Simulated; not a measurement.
`[SiH3][Ga]1[O][SiH2][S]1` + `O[SiH2]F` → `F[SiH2]O[SiH3]` + `[O]1[SiH2][S][GaH]1` at 400 K and 1 bar (cleavage of the Si–Ga bond).

Calculated with an electronic-structure code (gas phase, PBE0-D4/def2-TZVP geometries, no zero-point term in ΔE). CCSD(T)/CBS is the MP2 limit (def2-TZVPP, def2-QZVPP) plus CCSD(T) − MP2 in def2-TZVPP, frozen cores. For Ga outer-core shells are correlated without core-valence functions, which leaves a few kJ/mol of doubt a bond. Scalar relativity is left out up to krypton. Each species was taken in one conformer, which may not be the lowest.

| species | CCSD(T)/CBS energy (Eh) | H − E (kJ/mol) | S (J/(mol·K)) |
| --- | --- | --- | --- |
| `[SiH3][Ga]1[O][SiH2][S]1` | -2978.18639 | 166.4 | 438.5 |
| `O[SiH2]F` | -465.96250 | 110.6 | 297.0 |
| `F[SiH2]O[SiH3]` | -756.28164 | 162.5 | 380.9 |
| `[O]1[SiH2][S][GaH]1` | -2687.89394 | 107.6 | 347.4 |

H − E and S are ideal-gas, rigid-rotor, harmonic terms from PBE0-D4/def2-TZVP, for one conformer and one mirror image of each species. 1 Eh = 2625.50 kJ/mol, R = 8.31446 J/(mol·K).

Task: By hand: ΔE, ΔH, ΔS and ΔG.

Result: ΔE = (-756.28164) + (-2687.89394) − (-2978.18639) − (-465.96250) = -0.02669 Eh = -70.1 kJ/mol. Δ(H − E) = 162.5 + 107.6 − 166.4 − 110.6 = -6.9, so ΔH = -77.0 kJ/mol. ΔS = 380.9 + 347.4 − 438.5 − 297.0 = -7.2 J/(mol·K). ΔG = -77.0 − 400 × (-7.2)/1000 = -74.1 kJ/mol.

Task: By hand: the equilibrium constant, and the temperature at which ΔG would vanish if ΔH and ΔS stayed fixed.

Result: log₁₀ K = −ΔG/(RT ln 10) = 9.7. ΔG = 0 at ΔH/ΔS = 10694 K, far beyond where these terms or the molecules hold.

The number of gas molecules stays the same, so ΔS is small and ΔH decides. A doubt of 5 kJ/mol in ΔE shifts log₁₀ K by 0.7 here. Other conformers and mirror images would add mixing entropy, several J/(mol·K) or more a flexible species. Modes under 60 cm⁻¹, often nearly free rotors, make the harmonic entropy too high. These are equilibria of isolated gas molecules and say nothing of rates. Largest T1 diagnostic: 0.015 (customary marks: 0.02 for closed shells, 0.045 for open ones).

Wall-clock times of runs on species here (6 to 10 atoms): PBE0-D4/def2-TZVPP single point (4 runs), 1.4 to 5.5 s each on 2 threads, plus one NVIDIA H100 GPU for one of the runs; MP2/def2-QZVPP single point (4 runs), 7.5 to 29 s each on 2 threads, plus one NVIDIA H100 GPU for one of the runs; PBE0-D4/def2-TZVP relaxation (4 runs), 12 to 87 s each on 2 threads, plus one NVIDIA H100 GPU for one of the runs; PBE0-D4/def2-TZVP vibrational analysis (4 runs), 38 s to 2.8 min each on 2 threads, plus one NVIDIA H100 GPU for one of the runs. They ran on AMD EPYC 7R13 or Arm Neoverse V1 (where recorded). Some hosts and some GPUs were shared, and the program was a development build.
